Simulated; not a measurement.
Program: an electronic-structure code. Geometries: PBE0-D4/def2-TZVP. ΔE: electronic, gas phase. CCSD(T)/CBS adds triple-zeta CCSD(T) − MP2 to the extrapolated MP2 energy (def2 sets, frozen cores). This one scheme is used for every species. Functionals use def2-TZVPP. B3LYP here is the variant with VWN-RPA as its local correlation; programs differ in this. HSE06 is defined as in plane-wave codes. One conformer a species, not always the lowest.

Reaction (ligand exchange at a B–C bond): `C=C(F)BS` + `BS` → `BSBS` + `C=CF`

| level | ΔE (kJ/mol) | difference from CCSD(T)/CBS |
| --- | --- | --- |
| PBE0-D4 | -28.2 | 1.6 |
| B3LYP-D4 | -23.7 | 6.1 |
| r2SCAN0-D4 | -27.8 | 2.0 |
| HSE06-D4 | -28.2 | 1.6 |
| CAM-B3LYP | -22.6 | 7.2 |
| LC-ωPBE | -29.5 | 0.3 |
| HF/def2-SVP | -27.9 | 1.9 |
| HF/def2-TZVPP | -28.3 | 1.5 |
| CCSD/def2-TZVPP | -27.4 | 2.4 |
| HF/CBS(def2) | -28.7 | 1.1 |
| CCSD(T)/CBS | -29.8 | 0 |

Largest T1 diagnostic among the species: 0.015.

From BLYP to BHLYP (50 % exact exchange), in def2-TZVPP and without D4, ΔE moves by −4.1 kJ/mol. Leaving LDA and LC-ωPBE aside and taking each functional with its dispersion term where it has one, the values, not all of them listed here, spread over 9.9 kJ/mol, from PBE-QIDH to BLYP-D4. LDA lies +3.8 kJ/mol from PBE without D4.

CCSD(T)/CBS has its own doubt, a few kJ/mol and more with outer-core shells, so smaller differences from it don't rank the levels.

Wall-clock times of runs on species here (5 to 9 atoms): HSE06-D4/def2-TZVPP single point, 1.1 s; PBE0-D4/def2-TZVPP single point (4 runs), 0.55 to 4.3 s each; LC-wPBE/def2-TZVPP single point (2 runs), 2.5 to 3.8 s each; PBE0-D4/def2-TZVP vibrational analysis (4 runs), 8 s to 2.9 min each. They ran on 2 threads of various AMD EPYC, Arm Neoverse and Intel Xeon processors (where recorded). Some hosts were shared with other jobs. The program was a development build.
